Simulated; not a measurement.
Consider the isomerisation: `[OH][Al]1[CH2][CH]1[SiH3]` → `C=[C]([AlH2])[SiH2]O`.

Isolated molecules relaxed with PBE0-D4/def2-TZVP; ΔE leaves out vibrations. CCSD(T)/CBS adds triple-zeta CCSD(T) − MP2 to the extrapolated MP2 energy (def2 sets, frozen cores). One conformer a species, not always the lowest. Close contacts that the SMILES don't draw, and that count in the energies: H···Al 1.90 Å in `[OH][Al]1[CH2][CH]1[SiH3]`.

```csv
species,HF/CBS(def2) energy (Eh)
`[OH][Al]1[CH2][CH]1[SiH3]`,-685.62176
`C=[C]([AlH2])[SiH2]O`,-685.65535
```

Q: Work out ΔE.

A: ΔE = (-685.65535) − (-685.62176) = -0.03359 Eh = -88.2 kJ/mol. CCSD(T)/CBS gives -22.9 kJ/mol.

Largest T1 diagnostic among the species: 0.013.

In def2-TZVPP, CCSD(T) changes the Hartree–Fock value by +62.5 kJ/mol (the triples alone add +6.0 kJ/mol) and MP2 changes it by +75.3 kJ/mol. From PBE to PBE0 (25 % exact exchange), in def2-TZVPP and without D4, ΔE moves by −3.7 kJ/mol.

Wall-clock times of runs on species here (12 atoms): PBE0-D4/def2-TZVPP single point (2 runs), 2.5 to 3.5 s each; PBE0-D4/def2-TZVP vibrational analysis, 2.9 min. They ran on 4 threads of Intel Xeon Platinum 8581C (where recorded). Some hosts were shared with other jobs. The program was a development build.
